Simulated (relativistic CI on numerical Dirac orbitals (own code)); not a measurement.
**Inner-shell lines of Nb5+**

These numbers are calculated, not measured: Dirac-Coulomb-Breit CI, separate exchange-only KLI orbitals for each configuration, QED by a radiative potential, unscaled Slater integrals (own radial code, finite nucleus).

Configurations in the expansion (outside the closed core 1s2 2s2 3s2 3p6 3d10 4s2 4p6): 2p⁶, 2p⁵4d, 2p⁵5s, 2p⁵5d. Levels of other configurations are missing.

The table holds the strongest lines. The upper levels have an inner-shell vacancy. Auger decay, open to those above the ionisation limit, is not computed, and radiative decays to configurations outside the model are missing too. Absolute energies can be off by a few tenths of a per cent, and with unscaled integrals term splittings come out 10 to 25 % too wide, so close lines can change order. LS names give the leading component, which can be well under half, for lower levels too. Brackets number the levels in order of energy.

```tsv
λ (Å)	Upper	Lower	A (s⁻¹)	gA (s⁻¹)
5.21122	2p⁵4d ³P°1 [3]	2p⁶ ¹S0 [1]	3.92e+10	1.18e+11
5.20737	2p⁵4d ¹P°1 [9]	2p⁶ ¹S0 [1]	1.06e+13	3.17e+13
5.1762	2p⁵5s ¹P°1 [11]	2p⁶ ¹S0 [1]	1.51e+11	4.54e+11
5.13515	2p⁵5d ³P°1 [13]	2p⁶ ¹S0 [1]	4.92e+09	1.48e+10
5.13418	2p⁵5d ¹P°1 [19]	2p⁶ ¹S0 [1]	2.80e+12	8.39e+12
5.01049	2p⁵4d ³D°1 [23]	2p⁶ ¹S0 [1]	5.84e+12	1.75e+13
4.98009	2p⁵5s ³P°1 [25]	2p⁶ ¹S0 [1]	6.74e+10	2.02e+11
4.94152	2p⁵5d ³D°1 [29]	2p⁶ ¹S0 [1]	1.47e+12	4.41e+12
```

The run behind this took 0.39 s (wall time) on one thread (processor not recorded).
